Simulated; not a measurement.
Exchange energies: the exact (Fock) value of the Kohn-Sham orbitals and density-functional approximations, in hartree. Species: Rb4+ [Ar] 3d10 4s2 4p3; Ag36+ [Ne] 3s1; Ra [Rn] 7s2; Mc [Rn] 5f14 6d10 7s2 7p3; Sb3+ [Kr] 4d10 5s2. Calculated with a radial shooting solver on a logarithmic mesh with Libxc functionals: non-relativistic Kohn-Sham, exchange-only B88, spin-polarised, spherical densities, point nucleus. Every spin shell is full or empty, so the densities are truly spherical. Functionals are evaluated on that one density, not self-consistently.

exact: Rb4+ -96.4727; Ag36+ -79.1250; Ra -401.264; Mc -620.405; Sb3+ -162.915
LDA: Rb4+ -91.155; Ag36+ -72.888; Ra -386.47; Mc -600.20; Sb3+ -155.06
PBE: Rb4+ -96.081; Ag36+ -78.490; Ra -399.76; Mc -618.17; Sb3+ -162.23
PBEsol: Rb4+ -94.056; Ag36+ -76.291; Ra -394.16; Mc -610.57; Sb3+ -159.25
revPBE: Rb4+ -96.266; Ag36+ -78.842; Ra -400.07; Mc -618.55; Sb3+ -162.46
RPBE: Rb4+ -96.334; Ag36+ -78.936; Ra -400.19; Mc -618.70; Sb3+ -162.55
PW86: Rb4+ -96.497; Ag36+ -79.195; Ra -399.43; Mc -617.08; Sb3+ -162.61
OPTX: Rb4+ -97.377; Ag36+ -79.204; Ra -409.10; Mc -634.46; Sb3+ -164.97
SOGGA: Rb4+ -94.039; Ag36+ -76.248; Ra -394.14; Mc -610.54; Sb3+ -159.23
B86b: Rb4+ -96.539; Ag36+ -78.975; Ra -401.09; Mc -619.99; Sb3+ -162.92
APBE: Rb4+ -96.885; Ag36+ -79.339; Ra -402.03; Mc -621.27; Sb3+ -163.43
revTPSS: Rb4+ -95.692; Ag36+ -78.483; Ra -397.52; Mc -614.81; Sb3+ -161.43
r2SCAN: Rb4+ -96.447; Ag36+ -79.037; Ra -400.31; Mc -618.61; Sb3+ -162.75
MS2: Rb4+ -96.054; Ag36+ -78.956; Ra -398.43; Mc -615.97; Sb3+ -161.96
TASK: Rb4+ -94.159; Ag36+ -77.018; Ra -394.05; Mc -610.42; Sb3+ -159.30

Run times: 5 timed runs behind this needed 0.15 to 0.54 s of wall time each (median 0.3 s), on one thread (processor not recorded).
